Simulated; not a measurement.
Ideal-gas functions of `O[BH][SnH2][OH]` at 600 K and 1 bar, from a frequency run at PBE0-D4/def2-TZVP.

Molar mass 166.56 g/mol, point group Cs (symmetry number 1), electronic degeneracy 1, moments of inertia 75.242, 195.873, 263.373 u Å². Harmonic wavenumbers (cm⁻¹, unscaled): 56, 86, 157, 258, 300, 486, 527, 593, 595, 628, 721, 873, 876, 974, 1174, 1350, 1917, 1925, 2566, 3831, 3891.

Use S(trans) = R[1.5 ln M + 2.5 ln T − 1.1517]; rotational temperatures θ = 24.2544 K / I; S(rot) = R[ln(√π/σ · √(T³/θAθBθC)) + 1.5]; for each mode x = 1.438777 ν̃/T, S = R[x/(eˣ − 1) − ln(1 − e⁻ˣ)] and H = RT x/(eˣ − 1); 1 cm⁻¹ = 0.0119627 kJ/mol; R = 8.31446 J/(mol·K).

Problem. By hand: the entropy, in J/(mol·K).

Solution. Translation 187.2. Rotation: θ = 0.3224, 0.1238, 0.0921 K, giving 120.3. Vibration, mode by mode: 25.01, 21.46, 16.49, 12.44, 11.23, 7.50, 6.90, 6.05, 6.03, 5.65, 4.73, 3.54, 3.52, 2.93, 2.00, 1.43, 0.47, 0.47, 0.13, 0.01, 0.01, in all 138.0. Electronic 0.0. Sum 445.5 J/(mol·K).

Problem. By hand: H − E and G − E in kJ/mol, counted from the electronic energy.

Solution. Zero-point energy ½ × 23784 × 0.0119627 = 142.3; thermal vibration 40.2; translation, rotation and pV give 4 RT = 20.0. H − E = 202.5 kJ/mol, and G − E = 202.5 − 600 × 445.5/1000 = -64.8 kJ/mol.

Vibration gives 31 % of the entropy, 46.5 J/(mol·K) of it from the modes under 150 cm⁻¹: soft modes count most, and the harmonic formula is weakest for them. The sum counts one conformer and one mirror image; others add a mixing term.

Wall-clock times of runs on this molecule (9 atoms): PBE0-D4/def2-TZVP relaxation, 19 s; PBE0-D4/def2-TZVP vibrational analysis, 93 s. They ran on 4 threads of Intel Xeon Platinum 8375C. The hosts were shared, and the program was a development build.
